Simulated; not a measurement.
Isoelectronic series with 47 electrons, each ion in its NIST ground configuration. Method: scalar-relativistic Kohn-Sham, LDA (Slater exchange, Perdew-Wang correlation), spin-unpolarised, spherical densities, finite nucleus; Fermi nuclear charge, rms radius of each element as measured or else 0.836 A^(1/3) + 0.57 fm; computed with a radial shooting solver on a logarithmic mesh with Libxc functionals. Total energies (hartree) and mean radii <r> (bohr):

| ion | configuration | E (hartree) | 4f | 4d | 4p |
|---|---|---|---|---|---|
| Pb35+ | [Kr] 4d10 4f1 | -20195.0878 | 0.3606 | 0.3827 | 0.3794 |
| Bi36+ | [Kr] 4d10 4f1 | -20791.2314 | 0.3530 | 0.3754 | 0.3725 |
| Po37+ | [Kr] 4d10 4f1 | -21398.0438 | 0.3457 | 0.3684 | 0.3658 |
| At38+ | [Kr] 4d10 4f1 | -22015.8432 | 0.3387 | 0.3617 | 0.3594 |
| Rn39+ | [Kr] 4d10 4f1 | -22644.2195 | 0.3320 | 0.3552 | 0.3532 |
| Fr40+ | [Kr] 4d10 4f1 | -23284.0742 | 0.3255 | 0.3489 | 0.3471 |
| Ra41+ | [Kr] 4d10 4f1 | -23935.1608 | 0.3194 | 0.3428 | 0.3413 |
| Ac42+ | [Kr] 4d10 4f1 | -24597.9475 | 0.3134 | 0.3370 | 0.3356 |
| Th43+ | [Kr] 4d10 4f1 | -25271.7958 | 0.3077 | 0.3313 | 0.3301 |
| Pa44+ | [Kr] 4d10 4f1 | -25958.1615 | 0.3023 | 0.3258 | 0.3248 |
| U45+ | [Kr] 4d10 4f1 | -26655.5187 | 0.2970 | 0.3205 | 0.3196 |
| Np46+ | [Kr] 4d10 4f1 | -27366.2163 | 0.2919 | 0.3154 | 0.3146 |
| Pu47+ | [Kr] 4d10 4f1 | -28087.9955 | 0.2869 | 0.3104 | 0.3097 |
| Am48+ | [Kr] 4d10 4f1 | -28823.0155 | 0.2822 | 0.3056 | 0.3050 |
| Cm49+ | [Kr] 4d10 4f1 | -29571.4469 | 0.2776 | 0.3009 | 0.3003 |
| Bk50+ | [Kr] 4d10 4f1 | -30332.3791 | 0.2731 | 0.2964 | 0.2958 |
| Cf51+ | [Kr] 4d10 4f1 | -31106.3515 | 0.2688 | 0.2920 | 0.2914 |
| Es52+ | [Kr] 4d10 4f1 | -31893.9635 | 0.2647 | 0.2877 | 0.2872 |
| Fm53+ | [Kr] 4d10 4f1 | -32695.0683 | 0.2607 | 0.2835 | 0.2830 |
| Md54+ | [Kr] 4d10 4f1 | -33510.4246 | 0.2567 | 0.2795 | 0.2790 |

Time and hardware: 20 timed runs behind this took 0.1 to 0.12 s of wall time each (median 0.11 s), on one thread (processor not recorded).
